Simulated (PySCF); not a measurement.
Predicted microwave data (PBE0/def2-SVPD in PySCF (dipole) on a GFN2-xTB geometry, gas phase) for one isomer of C2H9NSSi3:

```
Rotational constants : A = 2016, B = 911.6, C = 642.1 MHz
Dipole components    : |μa| = 0.69 D, |μb| = 1.23 D, |μc| = 0.00 D
Inertial defect      : -17.90 u·Å²
κ                    : -0.61
```

Problem. Which candidate fits, each taken in the one conformer that was computed?
A. `[SiH3]N([SiH3])C1=C[SiH2]S1`
B. `[SiH3]C(=C=S)N([SiH3])[SiH3]`

Solution. A. It is [SiH3]N([SiH3])C1=C[SiH2]S1, an asymmetric top, point group Cs. The candidates at the same level (rigid rotor, commonest isotopes):

```json
{"SMILES": "[SiH3]C(=C=S)N([SiH3])[SiH3]", "A (MHz)": "1468", "B (MHz)": "910.2", "C (MHz)": "587.5", "μa (D)": "1.71", "μb (D)": "0.38", "μc (D)": "0.16", "Δ (u·Å²)": "-39.10", "point group": "C1", "rotor": "asymmetric top"}
{"SMILES": "[SiH3]N([SiH3])C1=C[SiH2]S1", "A (MHz)": "2016", "B (MHz)": "911.6", "C (MHz)": "642.1", "μa (D)": "0.69", "μb (D)": "1.23", "μc (D)": "0.00", "Δ (u·Å²)": "-17.90", "point group": "Cs", "rotor": "asymmetric top"}
```

`[SiH3]C(=C=S)N([SiH3])[SiH3]` has A 27 % too low. In the right answer the mirror of this Cs structure is the ab plane, so μc vanishes by symmetry (the 0.01 D computed is a residue). No structure here is proved a minimum.

Conformer computed: `[SiH3:1][N:2]([SiH3:3])[C:4]1=[CH:5][SiH2:6][S:7]1`: Si1–N2–C4–C5 0°.

Time and hardware: of two timed runs behind this (TDDFT PBE0/def2-SVPD; inputs of 16 atoms), the shorter needed 54 s of wall time and the longer 81 s, on one thread of Arm Neoverse N1 or Arm Neoverse V2. The hosts were shared with other jobs, which can slow a run.
